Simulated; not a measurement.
Species: Hs+. Configuration: [Rn] 5f14 6d5 7d2 (not the ground configuration). All-electron calculation, scalar-relativistic Kohn-Sham, exchange-only LDA, spin-polarised, spherical densities, finite nucleus; open shells are filled with parallel spins first (spin-orbit coupling, left out, can overturn this in heavy ions); Fermi nuclear charge, rms radius 5.97 fm (estimated from 0.836 A^(1/3) + 0.57 fm). Program: a radial shooting solver on a logarithmic mesh with Libxc functionals.

Radial electron density D(r) = 4 pi r^2 rho(r):

r (bohr),D(r) (e/bohr),spin D(r)
0.001113,60.60,-0.000379
0.001571,84.09,-0.000510
0.002233,112.3,-0.000653
0.00315,140.1,-0.000780
0.004479,161.3,-0.000888
0.006319,166.6,-0.00105
0.008984,154.4,-0.00153
0.01267,141.5,-0.00242
0.01802,158.1,-0.00155
0.02542,204.4,0.0113
0.03614,221.1,0.0594
0.05098,184.0,0.146
0.07249,193.4,0.178
0.1023,218.9,0.0341
0.1454,156.2,0.0108
0.2051,165.8,0.288
0.2916,130.5,0.0433
0.4114,67.07,0.336
0.5849,65.28,0.470
0.8251,38.07,-0.0750
1.173,19.12,2.37
1.655,8.053,3.61
2.353,2.193,1.78
3.319,0.5671,0.557
4.72,0.5043,0.504
6.657,0.3049,0.305
9.466,0.04755,0.0476
13.35,0.001484,0.00148

D(r) has 6 maxima, at r = 0.00588, 0.0331, 0.0952, 0.226, 0.519, 4.72 bohr, and minima at 0.0131, 0.0584, 0.164, 0.439, 3.90 bohr, inside which lie 1.78, 10.54, 30.35, 63.00, 105.29 electrons.

The run behind this took 0.46 s (wall time) on one thread (processor not recorded).
